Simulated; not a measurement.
Results of a calculation; reference values are marked as such.
Correlation energies from several functionals, in hartree. Species: Mc [Rn] 5f14 6d10 7s2 7p3; Ga2+ [Ar] 3d10 4s1; Li2+ 1s1; Au [Xe] 4f14 5d10 6s1. Code: a radial shooting solver on a logarithmic mesh with Libxc functionals. Model: non-relativistic Kohn-Sham, exchange-only LDA, spin-polarised, spherical densities, point nucleus. Every spin shell is full or empty, so the densities are truly spherical. Functionals are evaluated on that one density, not self-consistently.

PW92: Mc -12.514; Ga2+ -2.6601; Li2+ -0.033990; Au -8.2009
PZ: Mc -12.531; Ga2+ -2.6553; Li2+ -0.034114; Au -8.2070
Chachiyo: Mc -12.392; Ga2+ -2.6204; Li2+ -0.033651; Au -8.1100
PBE: Mc -7.6138; Ga2+ -1.4010; Li2+ -0.0061681; Au -4.8286
LYP: Mc -6.3888; Ga2+ -1.4178; Li2+ 0; Au -4.2821
PW91: Mc -8.1322; Ga2+ -1.5235; Li2+ -0.0076841; Au -5.1786
OP (B88): Mc -6.3040; Ga2+ -1.3717; Li2+ 0; Au -4.1959
TPSS: Mc -7.6055; Ga2+ -1.4027; Li2+ 0; Au -4.8253
r2SCAN: Mc -7.6707; Ga2+ -1.4206; Li2+ 0; Au -4.8872
B95: Mc -9.5371; Ga2+ -1.6864; Li2+ 0; Au -5.9777
Tao-Mo: Mc -7.4805; Ga2+ -1.3372; Li2+ 0; Au -4.7199

Cost: 4 timed runs behind this took 0.12 to 0.71 s of wall time each, on one thread (processor not recorded).
